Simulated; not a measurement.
`S[Si](Cl)(Cl)Cl` + `C=CS` → `C=CS[Si](Cl)(Cl)Cl` + H₂S  (ligand exchange at the Si–S bond)

Computed with an electronic-structure code on PBE0-D4/def2-TZVP structures; ΔE is electronic, products minus reactants. CCSD(T)/CBS is the MP2 limit (def2-TZVPP, def2-QZVPP) plus CCSD(T) − MP2 in def2-TZVPP, frozen cores. This one scheme is used for every species. DFT in def2-TZVPP. Each species was taken in one conformer, which may not be the lowest.

```csv
species,PBE0 energy (Eh)
`S[Si](Cl)(Cl)Cl`,-2068.43482
`C=CS`,-476.58531
`C=CS[Si](Cl)(Cl)Cl`,-2145.75412
H₂S,-399.26243
```

Question: Work out ΔE.

Answer: ΔE = (-2145.75412) + (-399.26243) − (-2068.43482) − (-476.58531) = 0.00358 Eh = +0.10 eV. CCSD(T)/CBS gives +0.01 eV.

Largest T1 diagnostic among the species: 0.012.

In def2-TZVPP, CCSD(T) changes the Hartree–Fock value by −0.14 eV (the triples alone add −0.03 eV) and MP2 changes it by −0.16 eV. The D4 term adds −0.12 eV with B3LYP and −0.07 eV with PBE0; it sums over pairs of atoms, weighted by their polarisabilities, and B3LYP, whose exchange is more repulsive, gets the larger term.

B3LYP here is the variant with VWN-RPA as its local correlation; programs differ in this.

Wall times of runs on species here: CCSD(T)/def2-QZVPP single point (2 runs), 8 s to 5.6 min each. They ran on 2 to 4 threads of Intel Xeon Platinum 8488C (where recorded). Some shared hosts; development build.
